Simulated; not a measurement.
Values are calculated unless marked as measured or tabulated.
Neutral phosphorus, configuration [Ne] 3s2 3p3.

Level of theory: non-relativistic Kohn-Sham, revPBE, spin-polarised, spherical densities, point nucleus; open shells are filled with parallel spins first (a radial shooting solver on a logarithmic mesh with Libxc functionals).

Energy parts (eV):
| part | energy |
|---|---|
| total | -9284.883 |
| kinetic | 9272.317 |
| electron-nucleus | -22104.053 |
| Hartree | 4175.818 |
| exchange-correlation | -628.965 |

Orbitals (lengths in bohr, moments of r in powers of bohr; r(90%) holds 90 % of the orbital's charge):
| orbital | occ. | eigenvalue (eV) | <r^4> | r(90%) |
|---|---|---|---|---|
| 1s up | 1 | -2077.800 | 0.0005455 | 0.186 |
| 1s down | 1 | -2077.513 | 0.0005452 | 0.186 |
| 2s up | 1 | -172.7880 | 0.1927 | 0.819 |
| 2s down | 1 | -172.5173 | 0.1917 | 0.818 |
| 2p up | 3 | -124.1460 | 0.1929 | 0.812 |
| 2p down | 3 | -123.7494 | 0.1911 | 0.811 |
| 3s up | 1 | -14.7186 | 29.49 | 2.88 |
| 3s down | 1 | -11.9148 | 32.42 | 2.93 |
| 3p up | 3 | -6.2794 | 79.65 | 3.65 |
| 3p down | 0 | -3.6778 | 122.9 | 4.05 |

The highest occupied level is 3p up at -6.279 eV. Summed over all electrons, <r^2> = 30.29 bohr^2, which gives a Langevin (diamagnetic) susceptibility term of -24 x 10^-6 cm^3/mol. The electron density at the nucleus is 2192 e/bohr^3. Spin moment in Bohr magnetons: 3.

Cost: the calculation behind this took 0.09 s (wall time) on one thread (processor not recorded).
